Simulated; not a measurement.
Question: Isoelectronic series with 27 electrons, all held in the configuration [Ar] 3d7 4s2, which need not be the ground one along the series. All-electron calculation, Dirac Kohn-Sham, PBE, spin-unpolarised, spherical densities, finite nucleus; open shells fill j = l - 1/2 first; Fermi nuclear charge, rms radius of each element as measured or else 0.836 A^(1/3) + 0.57 fm. Program: a radial shooting solver on a logarithmic mesh with Libxc functionals. Total energies (hartree) and orbital eigenvalues (hartree):

ion    E (hartree)      4s1/2      3d5/2      3d3/2      3p3/2
Co     -1393.18236   -0.20092   -0.29776   -0.30482   -2.38796
Ge5+   -2088.58955   -2.77993   -4.65798   -4.68446   -7.84165
Rb10+  -2937.91561   -7.17303  -12.15659  -12.22429  -16.46402
Ag20+  -5109.23572  -21.05384  -35.72784  -35.99364  -42.39833
Te25+  -6439.32958  -30.56475  -51.71686  -52.17122  -59.66748
La30+   -7939.3304  -41.83934  -70.49010  -71.21841  -79.81748
Sm35+   -9615.7213  -54.93206  -92.04348  -93.15403  -102.8704
Ho40+  -11476.3090  -69.91085  -116.3763  -118.0033  -128.8543
Hf45+  -13530.3432  -86.85813  -143.4902  -145.7970  -157.8027
Ir50+  -15789.0447  -105.8742  -173.3880  -176.5705  -189.7537
Pb55+  -18265.7768  -127.0794  -206.0738  -210.3638  -224.7499
Fr60+  -20976.6717  -150.6191  -241.5522  -247.2215  -262.8383
U65+   -23941.9479  -176.6724  -279.8281  -287.1920  -304.0698
Bk70+  -27187.8785  -205.4671  -320.9054  -330.3270  -348.4985
No75+  -30744.5851  -237.2681  -364.7893  -376.6838  -396.1838
Bh80+  -34653.4328  -272.4233  -411.4826  -426.3217  -447.1869
Cn85+  -38966.7176  -311.3623  -460.9875  -479.3036  -501.5722
Ts90+  -43756.8688  -354.6513  -513.3027  -535.6938  -559.4046

Estimate the row of Mo15+.

Answer: E (hartree) -3943.59615; 4s1/2 -13.26515; 3d5/2 -22.53331; 3d3/2 -22.67595; 3p3/2 -27.99660.

Cost: 19 timed runs behind this took 0.07 to 0.09 s of wall time each (median 0.08 s), on one thread (processor not recorded).
